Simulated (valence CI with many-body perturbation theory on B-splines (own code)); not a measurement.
## Rn⁵⁵⁺: electric-dipole lines

Computed by relativistic CI+MBPT: three valence electrons over a frozen Dirac-Fock core [Ar] 3d10, radial functions for each j: 11 s, 11 p, 9 d, 7 f, 5 g, 2 h, 1 i, with the one-electron correlation potential Σ1, the two-electron term Σ2, the three-electron term Σ3, Breit, model QED; selected CI, second order for the rest (own B-spline code, finite nucleus).

No measured spectrum was set against this ion. As an estimate, large intervals hold to a few tenths of a per cent, small ones and those within an open d or f shell to about a per cent.

Lines 151 to 200 of 278 in falling wavelength, among levels below 973.21 eV, chosen from the strongest by gf and those to the six lowest levels. Wavelengths and rates use the calculated energies. Electric multipoles are in the length gauge, E1 and E2 with the static RPA response of the core. Weak lines are less certain than strong ones. Lines between different terms over intervals too small for the method are left out, as are lines whose strength nearly cancels. The highest levels of a list are the least certain.

Levels are named by their leading jj configuration (3d3/2^4 stands for four electrons in 3d with j = 3/2), which in mixed levels can hold well under half, so a name can repeat and another be missing. Letters in brackets count levels of one name in rising energy.

```
λ vac (Å)                          Upper                       Lower   A (s⁻¹)  S (a.u.) with core polarisation  S without
    35.01  (4p1/2 4p3/2 4d3/2) J=5/2 [b]  (4s 4p1/2 4d3/2) J=3/2 [b]  1.49e+12                         1.89e-01   1.99e-01
    34.99  (4p1/2 4p3/2 4d3/2) J=3/2 [b]      (4s 4p1/2 4d3/2) J=1/2  5.34e+11                         4.51e-02   4.75e-02
    34.98                (4p3/2^3) J=3/2          (4s 4p3/2^2) J=1/2  9.01e+11                         7.62e-02   8.02e-02
    34.93          (4p1/2 4p3/2^2) J=1/2  (4s 4p1/2 4p3/2) J=3/2 [b]  1.75e+12                         7.38e-02   7.77e-02
    34.89  (4p1/2 4p3/2 4d5/2) J=7/2 [b]  (4s 4p1/2 4d5/2) J=5/2 [b]  4.04e+11                         6.78e-02   7.14e-02
    34.80          (4p1/2^2 4p3/2) J=3/2          (4s 4p1/2^2) J=1/2  8.69e+11                         7.23e-02   7.61e-02
    34.80      (4p1/2 4p3/2 4d3/2) J=7/2      (4s 4p1/2 4d3/2) J=5/2  1.62e+12                         2.69e-01   2.84e-01
    34.76  (4p1/2 4p3/2 4d5/2) J=3/2 [a]  (4s 4p1/2 4d5/2) J=5/2 [a]  4.24e+11                         3.52e-02   3.71e-02
    34.75  (4p1/2 4p3/2 4d3/2) J=1/2 [b]      (4s 4p1/2 4d3/2) J=1/2  9.00e+11                         3.73e-02   3.93e-02
    34.74     (4s 4p1/2 4p3/2) J=3/2 [b]          (4s^2 4p1/2) J=1/2  1.30e+12                         1.07e-01   1.13e-01
    34.73  (4p1/2 4p3/2 4d3/2) J=5/2 [a]  (4s 4p1/2 4d3/2) J=3/2 [a]  6.44e+11                         7.99e-02   8.42e-02
    34.62      (4p1/2 4p3/2 4d5/2) J=1/2      (4s 4p1/2 4d5/2) J=3/2  8.64e+11                         3.54e-02   3.73e-02
    34.60  (4p1/2 4p3/2 4d5/2) J=5/2 [a]  (4s 4p1/2 4d5/2) J=5/2 [a]  1.18e+11                         1.45e-02   1.53e-02
    34.56          (4p1/2 4p3/2^2) J=3/2      (4s 4p1/2 4p3/2) J=5/2  1.94e+11                         1.58e-02   1.66e-02
    34.54             (4s 4p3/2^2) J=1/2          (4s^2 4p3/2) J=3/2  1.65e+12                         6.72e-02   7.08e-02
    34.51         (4s 4p1/2 4p3/2) J=1/2          (4s^2 4p1/2) J=1/2  2.32e+12                         9.41e-02   9.92e-02
    34.50  (4p1/2 4p3/2 4d5/2) J=3/2 [b]  (4s 4p1/2 4d5/2) J=5/2 [b]  9.53e+11                         7.72e-02   8.13e-02
    34.47  (4p1/2 4p3/2 4d3/2) J=3/2 [a]  (4s 4p1/2 4d3/2) J=3/2 [a]  1.09e+12                         8.81e-02   9.28e-02
    34.45     (4s 4p3/2 4d3/2) J=1/2 [b]          (4s^2 4d3/2) J=3/2  2.54e+12                         1.02e-01   1.08e-01
    34.43  (4p1/2 4p3/2 4d3/2) J=1/2 [a]  (4s 4p1/2 4d3/2) J=3/2 [a]  1.61e+12                         6.48e-02   6.82e-02
    34.43          (4p1/2 4p3/2^2) J=5/2      (4s 4p1/2 4p3/2) J=5/2  9.14e+11                         1.10e-01   1.16e-01
    34.42     (4s 4p3/2 4d3/2) J=5/2 [b]          (4s^2 4d3/2) J=3/2  3.45e+12                         4.17e-01   4.39e-01
    34.25     (4s 4p3/2 4d5/2) J=3/2 [b]          (4s^2 4d5/2) J=5/2  1.97e+12                         1.57e-01   1.65e-01
    34.17  (4p1/2 4p3/2 4d5/2) J=7/2 [b]      (4s 4p1/2 4d5/2) J=7/2  5.33e+11                         8.40e-02   8.85e-02
    34.15             (4s 4p3/2^2) J=3/2          (4s^2 4p3/2) J=3/2  3.45e+12                         2.71e-01   2.86e-01
    33.86     (4s 4p3/2 4d5/2) J=5/2 [b]          (4s^2 4d5/2) J=5/2  1.84e+12                         2.12e-01   2.23e-01
    33.56          (4p1/2 4p3/2^2) J=3/2  (4s 4p1/2 4p3/2) J=3/2 [a]  1.39e+12                         1.04e-01   1.10e-01
    33.43          (4p1/2 4p3/2^2) J=5/2  (4s 4p1/2 4p3/2) J=3/2 [a]  3.41e+09                         3.77e-04   3.98e-04
    33.41  (4p1/2 4p3/2 4d5/2) J=5/2 [b]  (4s 4p1/2 4d5/2) J=5/2 [a]  7.03e+11                         7.76e-02   8.17e-02
    33.27  (4p1/2 4p3/2 4d3/2) J=5/2 [b]      (4s 4p1/2 4d3/2) J=5/2  1.32e+11                         1.44e-02   1.51e-02
    33.07                (4p3/2^3) J=3/2          (4s 4p3/2^2) J=5/2  7.42e+11                         5.30e-02   5.59e-02
    32.60          (4p1/2 4p3/2^2) J=1/2  (4s 4p1/2 4p3/2) J=3/2 [a]  7.61e+10                         2.60e-03   2.74e-03
    32.41  (4p1/2 4p3/2 4d3/2) J=5/2 [b]  (4s 4p1/2 4d3/2) J=3/2 [a]  1.73e+11                         1.74e-02   1.83e-02
    31.20     (4s 4p1/2 4d3/2) J=3/2 [a]          (4s 4p1/2^2) J=1/2  8.03e+10                         4.81e-03   5.07e-03
    31.01     (4s 4p3/2 4d3/2) J=3/2 [a]  (4s 4p1/2 4p3/2) J=3/2 [b]  5.85e+09                         3.45e-04   3.63e-04
    31.00     (4s 4p3/2 4d3/2) J=1/2 [a]  (4s 4p1/2 4p3/2) J=3/2 [b]  8.18e+10                         2.41e-03   2.54e-03
    30.99     (4s 4p3/2 4d3/2) J=5/2 [a]  (4s 4p1/2 4p3/2) J=3/2 [b]  6.11e+10                         5.38e-03   5.67e-03
    30.60             (4s 4d3/2^2) J=3/2  (4s 4p1/2 4d3/2) J=3/2 [b]  1.82e+11                         1.03e-02   1.09e-02
    30.42             (4s 4d3/2^2) J=3/2      (4s 4p1/2 4d3/2) J=1/2  2.23e+12                         1.24e-01   1.31e-01
    30.08             (4s 4d3/2^2) J=5/2  (4s 4p1/2 4d3/2) J=3/2 [b]  3.23e+12                         2.60e-01   2.74e-01
    29.92     (4s 4p3/2 4d3/2) J=3/2 [a]      (4s 4p1/2 4p3/2) J=5/2  4.62e+11                         2.44e-02   2.57e-02
    29.89     (4s 4p3/2 4d3/2) J=5/2 [a]      (4s 4p1/2 4p3/2) J=5/2  1.83e+12                         1.45e-01   1.53e-01
    29.75     (4s 4p3/2 4d3/2) J=3/2 [b]      (4s 4p1/2 4p3/2) J=1/2  1.47e+12                         7.66e-02   8.08e-02
    29.58     (4s 4p3/2 4d3/2) J=3/2 [b]  (4s 4p1/2 4p3/2) J=3/2 [b]  1.57e+12                         8.01e-02   8.45e-02
    29.54         (4s 4p3/2 4d3/2) J=7/2      (4s 4p1/2 4p3/2) J=5/2  2.47e+12                         2.51e-01   2.65e-01
    29.42  (4p1/2 4p3/2 4d3/2) J=3/2 [b]       (4p1/2^2 4p3/2) J=3/2  3.64e+12                         1.83e-01   1.93e-01
    29.29         (4s 4p1/2 4d3/2) J=1/2          (4s 4p1/2^2) J=1/2  3.43e+12                         8.50e-02   8.97e-02
    29.27  (4p1/2 4p3/2 4d3/2) J=5/2 [b]       (4p1/2^2 4p3/2) J=3/2  2.51e+12                         1.87e-01   1.97e-01
    29.26             (4s 4d3/2^2) J=3/2      (4s 4p1/2 4d3/2) J=5/2  2.36e+11                         1.17e-02   1.23e-02
    29.25  (4p1/2 4p3/2 4d3/2) J=1/2 [b]       (4p1/2^2 4p3/2) J=3/2  3.00e+12                         7.42e-02   7.83e-02
```

The calculation behind this took 96 s on one thread of Arm Neoverse V2. The host was shared, so the time is rough.
